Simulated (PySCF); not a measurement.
Series: H-ended aluminium nitride flakes. All species are isolated molecules in the gas phase. Each species was relaxed from one start; no search for lower structures was made at this level. Strings in code marks are SMILES.

The HOMO from two functionals at the same geometries (B3LYP-D3(BJ)/def2-SVP), both in PySCF: PBE-D3(BJ)/def2-SVP and CAM-B3LYP-D3(BJ)/def2-SVP. 

```json
[
 {"species": "aluminium nitride flake of 1 rings (benzene shape) `[NH]1[AlH][NH][AlH][NH][AlH]1`", "PBE-D3(BJ)/def2-SVP (eV)": "-5.90", "CAM-B3LYP-D3(BJ)/def2-SVP (eV)": "-8.48"},
 {"species": "aluminium nitride flake of 2 rings (naphthalene shape) `[NH]1[AlH][NH][Al]2[NH][AlH][NH][AlH][N]2[AlH]1`", "PBE-D3(BJ)/def2-SVP (eV)": "-5.66", "CAM-B3LYP-D3(BJ)/def2-SVP (eV)": "-8.23"},
 {"species": "aluminium nitride flake of 4 rings (pyrene shape) `[NH]1[AlH][N]2[AlH][NH][Al]3[NH][AlH][NH][Al]4[NH][AlH][N]([AlH]1)[Al]2[N]34`", "PBE-D3(BJ)/def2-SVP (eV)": "-5.59", "CAM-B3LYP-D3(BJ)/def2-SVP (eV)": "-8.13"}
]
```

Over these rows, drawn at random from the members with no instability flagged (it was tested for open shells, ions and some series alone), PBE minus CAM-B3LYP-D3(BJ): mean +2.56 eV, from +2.54 eV to +2.58 eV.
